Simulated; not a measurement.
All-electron atom: Am83+ in [Ne] 3s2. Calculated with a radial shooting solver on a logarithmic mesh with Libxc functionals: scalar-relativistic Kohn-Sham, BLYP, spin-polarised, spherical densities, finite nucleus; Fermi nuclear charge, rms radius 5.9048 fm.

Local quantities along the radius. ELF = 1/(1 + alpha^2) is the electron localisation function; alpha = (tau - tau_W)/tau_unif compares the Pauli kinetic energy density with that of the uniform gas (summed over spins); s = |grad rho|/(2 (3 pi^2)^(1/3) rho^(4/3)) is the reduced gradient; 4 pi r^2 rho is in e/bohr. tau is taken from the large components.

r (bohr)	ELF	alpha	s	4 pi r^2 rho
0.0008095	1.000	0.01419	1.043	19.91
0.001005	1.000	0.01567	0.9383	26.24
0.001237	1.000	0.01754	0.8559	33.91
0.001535	1.000	0.02014	0.7877	43.75
0.00189	0.999	0.02358	0.7373	55.15
0.002346	0.999	0.02862	0.6994	68.93
0.002888	0.999	0.03571	0.6761	83.72
0.003585	0.998	0.04694	0.6653	99.80
0.004413	0.996	0.06417	0.6678	114.6
0.005477	0.991	0.09432	0.6841	127.4
0.006744	0.979	0.1460	0.7128	134.9
0.00837	0.942	0.2473	0.7532	135.9
0.01031	0.841	0.4356	0.7909	130.1
0.01279	0.614	0.7936	0.7967	119.4
0.01575	0.382	1.271	0.7157	110.0
0.01954	0.300	1.527	0.5230	108.6
0.02406	0.398	1.230	0.3473	119.8
0.02986	0.630	0.7669	0.2982	140.8
0.03677	0.798	0.5030	0.3643	157.0
0.04563	0.857	0.4081	0.5057	152.7
0.05618	0.821	0.4676	0.7049	122.4
0.06973	0.580	0.8517	0.9625	78.27
0.08585	0.222	1.871	1.079	45.27
0.1066	0.194	2.037	0.8718	29.62
0.1312	0.594	0.8274	0.9452	22.43
0.1628	0.943	0.2467	1.585	13.25
0.2005	0.992	0.08965	3.000	5.010
0.2488	0.998	0.04062	6.732	0.9813
0.3063	0.999	0.02470	17.83	0.1000
0.3802	1.000	0.01907	63.44	0.003921

On this mesh the ELF has minima near r = 0.020, 0.095 bohr, which separate the shells, and maxima near 0.046 (0.86).

Cost: the calculation behind this took 0.13 s (wall time) on one thread of Arm Neoverse N1. The host was shared with other jobs.
